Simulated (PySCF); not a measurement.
Isomers of C7H13ClSi, mass 160.048 u with the commonest isotopes. Method: PBE0/pcSseg-1 in PySCF (dipole) on a GFN2-xTB geometry, gas phase. One conformer each, none proved a minimum here; rigid rotors.

Question: Order these by rotational constant C, smallest first.
A. `[CH3:1][C@@H:2]1[CH2:3][SiH2:4][CH2:5]/[C:6](=[CH:7]/[Cl:8])[CH2:9]1` with C1–C2–C3–Si4 -178°, C2–C3–Si4–C5 43°, C3–Si4–C5–C6 -43°, Si4–C5–C6–C7 -115°
B. `[SiH3:1][C@@H:2]1[CH2:3][CH2:4][CH2:5]/[C:6](=[CH:7]\[Cl:8])[CH2:9]1` with Si1–C2–C3–C4 178°, C2–C3–C4–C5 58°, C3–C4–C5–C6 -56°, C4–C5–C6–C7 -120°
C. `[CH3:1][C@H:2]1[CH2:3][CH2:4][SiH2:5]/[C:6](=[CH:7]\[Cl:8])[CH2:9]1` with C1–C2–C3–C4 -168°, C2–C3–C4–Si5 -57°, C3–C4–Si5–C6 40°, C4–Si5–C6–C7 139°
D. `[Cl:1][Si@H:2]([CH2:3][CH:4]1[CH2:5][CH2:6]1)[CH:7]1[CH2:8][CH2:9]1` with Cl1–Si2–C3–C4 180°, Si2–C3–C4–C5 -154°, Cl1–Si2–C7–C8 -150°
E. `CC(C)(C)C1=C[SiH2][C@@H]1Cl`
F. `[CH3:1][SiH:2]([CH3:3])[CH2:4][CH2:5][C:6]#[C:7][CH2:8][Cl:9]` with C1–Si2–C4–C5 179°, Si2–C4–C5–C6 -177°
G. `[CH2:1]=[C:2]([CH2:3][Cl:4])[C@@H:5]1[CH2:6][CH2:7][CH2:8][SiH2:9]1` with C1–C2–C3–Cl4 -109°, C1–C2–C5–C6 10°, C2–C5–C6–C7 -168°, C5–C6–C7–C8 54°, C6–C7–C8–Si9 -38°, C7–C8–Si9–C5 11°

Answer: F (280.0 MHz), B (475.4 MHz), D (531.0 MHz), C (547.8 MHz), A (592.3 MHz), G (614.8 MHz), E (706.2 MHz).

Question: Order these by dipole moment, largest first.
A. `[CH3:1][C@@H:2]1[CH2:3][SiH2:4][CH2:5]/[C:6](=[CH:7]/[Cl:8])[CH2:9]1` with C1–C2–C3–Si4 -178°, C2–C3–Si4–C5 43°, C3–Si4–C5–C6 -43°, Si4–C5–C6–C7 -115°
B. `CC(C)(C)C1=C[SiH2][C@@H]1Cl`
C. `[CH2:1]=[C:2]([CH3:3])[Si@H:4]([Cl:5])[CH2:6][CH:7]1[CH2:8][CH2:9]1` with C1–C2–Si4–Cl5 31°, C2–Si4–C6–C7 -62°, Si4–C6–C7–C8 154°
D. `[SiH3:1][C@@H:2]1[CH2:3][CH2:4][CH2:5]/[C:6](=[CH:7]\[Cl:8])[CH2:9]1` with Si1–C2–C3–C4 178°, C2–C3–C4–C5 58°, C3–C4–C5–C6 -56°, C4–C5–C6–C7 -120°
E. `[CH3:1][SiH:2]([CH3:3])[CH2:4][CH2:5][C:6]#[C:7][CH2:8][Cl:9]` with C1–Si2–C4–C5 179°, Si2–C4–C5–C6 -177°

Answer: E (2.76 D), C (2.20 D), B (2.01 D), A (1.88 D), D (1.60 D).

Question: Order these by out-of-plane moment Σ m c² = (Ia + Ib − Ic)/2, smallest first.
A. `[CH3:1][SiH:2]([CH3:3])[CH2:4][CH2:5][C:6]#[C:7][CH2:8][Cl:9]` with C1–Si2–C4–C5 179°, Si2–C4–C5–C6 -177°
B. `[CH3:1][C@@H:2]1[CH2:3][SiH2:4][CH2:5]/[C:6](=[CH:7]/[Cl:8])[CH2:9]1` with C1–C2–C3–Si4 -178°, C2–C3–Si4–C5 43°, C3–Si4–C5–C6 -43°, Si4–C5–C6–C7 -115°
C. `[Cl:1][Si@H:2]([CH2:3][CH:4]1[CH2:5][CH2:6]1)[CH:7]1[CH2:8][CH2:9]1` with Cl1–Si2–C3–C4 180°, Si2–C3–C4–C5 -154°, Cl1–Si2–C7–C8 -150°
D. `[SiH3:1][C@@H:2]1[CH2:3][CH2:4][CH2:5]/[C:6](=[CH:7]\[Cl:8])[CH2:9]1` with Si1–C2–C3–C4 178°, C2–C3–C4–C5 58°, C3–C4–C5–C6 -56°, C4–C5–C6–C7 -120°
E. `CC(C)(C)C1=C[SiH2][C@@H]1Cl`
F. `[CH3:1][C@H:2]1[CH2:3][CH2:4][SiH2:5]/[C:6](=[CH:7]\[Cl:8])[CH2:9]1` with C1–C2–C3–C4 -168°, C2–C3–C4–Si5 -57°, C3–C4–Si5–C6 40°, C4–Si5–C6–C7 139°
G. `[CH2:1]=[C:2]([CH3:3])[Si@H:4]([Cl:5])[CH2:6][CH:7]1[CH2:8][CH2:9]1` with C1–C2–Si4–Cl5 31°, C2–Si4–C6–C7 -62°, Si4–C6–C7–C8 154°
H. `[CH2:1]=[C:2]([CH2:3][Cl:4])[C@@H:5]1[CH2:6][CH2:7][CH2:8][SiH2:9]1` with C1–C2–C3–Cl4 -109°, C1–C2–C5–C6 10°, C2–C5–C6–C7 -168°, C5–C6–C7–C8 54°, C6–C7–C8–Si9 -38°, C7–C8–Si9–C5 11°

Answer: F (29.36 u·Å²), D (31.11 u·Å²), C (39.25 u·Å²), A (40.48 u·Å²), B (44.08 u·Å²), G (62.39 u·Å²), E (68.44 u·Å²), H (102.37 u·Å²).

```
                     SMILES  point group  Ia (u·Å²)  Ib (u·Å²)  Ic (u·Å²)      κ  μa (D)  μb (D)  μc (D)
          C[SiH](C)CCC#CCCl           C1     161.44    1724.65    1805.13  -0.99    2.10    0.97    1.50
C[C@@H]1C[SiH2]C/C(=C/Cl)C1           C1     326.55     614.79     853.19  -0.52    1.81    0.20    0.46
     C=C(C)[Si@H](Cl)CC1CC1           C1     345.14     644.08     864.44  -0.55    1.93    1.02    0.27
[SiH3][C@@H]1CCC/C(=C\Cl)C1           C1     200.20     925.17    1063.14  -0.93    1.55    0.36    0.18
      Cl[Si@H](CC1CC1)C1CC1           C1     358.96     671.26     951.72  -0.49    1.28    1.70    0.33
  C=C(CCl)[C@@H]1CCC[SiH2]1           C1     258.02     768.80     822.07  -0.94    1.76    0.48    1.04
CC(C)(C)C1=C[SiH2][C@@H]1Cl           C1     324.75     527.71     715.59  -0.41    0.82    1.76    0.52
 C[C@H]1CC[SiH2]/C(=C\Cl)C1           C1     252.62     728.64     922.54  -0.80    2.13    0.51    0.05
```

Time and hardware: 8 timed runs behind this (PBE0/pcSseg-1 NMR shielding; inputs of 22 atoms) took 52 s to 1.8 min of wall time each (median 63 s), on one thread of various Arm Neoverse and Intel Xeon processors. The hosts were shared with other jobs.
